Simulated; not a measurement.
A set of 12 reactions (ligand exchange), with CCSD(T)/CBS values in kJ/mol:

```
                                                                                       reaction      ΔE
                                              `NB(F)[SiH3]` + `CC(N)S` → `CC(S)N[SiH3]` + `NBF`   -77.1
                                                    `[CH3][SnH3]` + `CCO` → `CC[O][SnH3]` + CH₄   -40.0
           `C=[C]([AlH2])[SiH2]O` + `[CH2]1[NH][AlH]1` → `[AlH2][N]1[CH2][AlH]1` + `C=C[SiH2]O`   -91.8
                                           `BCBC` + `[CH3][AlH][OH]` → `B[O][AlH][CH3]` + `CBC`  -123.5
                                        `N[SiH2]C(F)[SiH3]` + `C=N` → `C=N[SiH2]N` + `FC[SiH3]`   -52.5
                      `O[SiH2]C#C[SiH3]` + `O[SiH](Cl)Cl` → `O[SiH2]O[SiH](Cl)Cl` + `C#C[SiH3]`   -88.7
                                            `NB(F)[O][GeH3]` + `CSS` → `CS[S][GeH3]` + `NB(O)F`   -13.1
`[SiH3][CH2][AlH][SiH2]Cl` + `O[CH2][AlH][Cl]` → `[SiH3]O[CH2][AlH][Cl]` + `[CH3][AlH][SiH2]Cl`   -88.2
                                                                 `BCBC` + CH₃OH → `CBOC` + `BC`  -132.0
                                          `C[SiH](F)S` + `O[SiH2]O` → `C[SiH](F)O[SiH2]O` + H₂S   -67.7
                                      `C[Se]B[SiH3]` + `F[SiH2]P` → `F[SiH2]P[SiH3]` + `B[Se]C`   -34.8
                                      `FC(F)(F)O[SiH3]` + `N=CS` → `[SiH3]/N=C\S` + `OC(F)(F)F`    46.9
```

Isolated molecules relaxed with PBE0-D4/def2-TZVP; ΔE leaves out vibrations. CCSD(T)/CBS adds triple-zeta CCSD(T) − MP2 to the extrapolated MP2 energy (def2 sets, frozen cores). This one scheme is used for every species. Functionals use def2-TZVPP. B3LYP here is the variant with VWN-RPA as its local correlation; programs differ in this. def2 core potentials past Kr. For Ge, Se, Sn outer-core shells are correlated without core-valence functions, which leaves a few kJ/mol of doubt a bond. Scalar relativity is left out up to krypton. One conformer a species, not always the lowest. Close contacts that the SMILES don't draw, and that count in the energies: Cl···Al 2.50 Å in `[SiH3][CH2][AlH][SiH2]Cl`.

Q: Give the mean, mean absolute and largest difference (level minus CCSD(T)/CBS, kJ/mol) for: r2SCAN-D4, PBE0-D4, B3LYP-D4, ωB97M-V, B2PLYP, PBE, r2SCAN, B3LYP, HF/def2-TZVPP, MP2/def2-TZVPP, CCSD/def2-TZVPP, CCSD(T)/def2-TZVPP, MP2/def2-QZVPP, CCSD/CBS(def2). (Best estimate.)

A: The calculation gave: 
```json
{"level": "r2SCAN-D4", "mean": "0.2", "mean absolute": "2.6", "largest": "-6.4"}
{"level": "PBE0-D4", "mean": "3.5", "mean absolute": "6.1", "largest": "10.0"}
{"level": "B3LYP-D4", "mean": "-2.3", "mean absolute": "2.8", "largest": "-8.5"}
{"level": "ωB97M-V", "mean": "1.0", "mean absolute": "2.1", "largest": "7.2"}
{"level": "B2PLYP", "mean": "-2.2", "mean absolute": "4.1", "largest": "-8.2"}
{"level": "PBE", "mean": "5.9", "mean absolute": "8.8", "largest": "19.7"}
{"level": "r2SCAN", "mean": "0.4", "mean absolute": "2.9", "largest": "6.7"}
{"level": "B3LYP", "mean": "-1.4", "mean absolute": "5.3", "largest": "-11.3"}
{"level": "HF/def2-TZVPP", "mean": "-7.8", "mean absolute": "12.9", "largest": "-28.6"}
{"level": "MP2/def2-TZVPP", "mean": "-1.5", "mean absolute": "2.8", "largest": "-9.1"}
{"level": "CCSD/def2-TZVPP", "mean": "-0.3", "mean absolute": "3.6", "largest": "8.3"}
{"level": "CCSD(T)/def2-TZVPP", "mean": "0.4", "mean absolute": "2.0", "largest": "5.6"}
{"level": "MP2/def2-QZVPP", "mean": "-2.0", "mean absolute": "2.7", "largest": "-10.1"}
{"level": "CCSD/CBS(def2)", "mean": "-0.7", "mean absolute": "2.0", "largest": "-4.5"}
```

The largest T1 diagnostic in the set is 0.015, for `[SiH3]/N=C\S` (customary mark 0.02).

CCSD(T)/CBS is a level of theory with its own doubt, and the functionals carry their triple-zeta basis error, so these figures describe this set and don't rank the functionals.

Wall-clock times of runs on species here (3 to 14 atoms): PBE0-D4/def2-TZVPP single point (47 runs), 0.25 to 9.6 s each on 2 to 4 threads, plus one NVIDIA H100 GPU for 2 of the runs; r2SCAN-D4/def2-TZVPP single point (47 runs), 0.45 to 13 s each on 2 to 4 threads, plus one NVIDIA H100 GPU for 2 of the runs; wB97M-V/def2-TZVPP single point (47 runs), 0.7 to 30 s each on 2 to 4 threads, plus one NVIDIA H100 GPU for 2 of the runs; CCSD(T)/def2-QZVPP single point (9 runs), 4.8 s to 2.8 min each on 2 threads, plus one NVIDIA H100 GPU for 4 of the runs; PBE0-D4/def2-TZVP relaxation (47 runs), 0.6 s to 7.7 min each on 2 to 4 threads, plus one NVIDIA H100 GPU for 2 of the runs; PBE0-D4/def2-TZVP vibrational analysis (38 runs), 1.7 s to 5.8 min each on 2 to 4 threads. They ran on various AMD EPYC, Arm Neoverse and Intel Xeon processors (where recorded). Some hosts and some GPUs were shared, so the times are rough. The program was a development build.
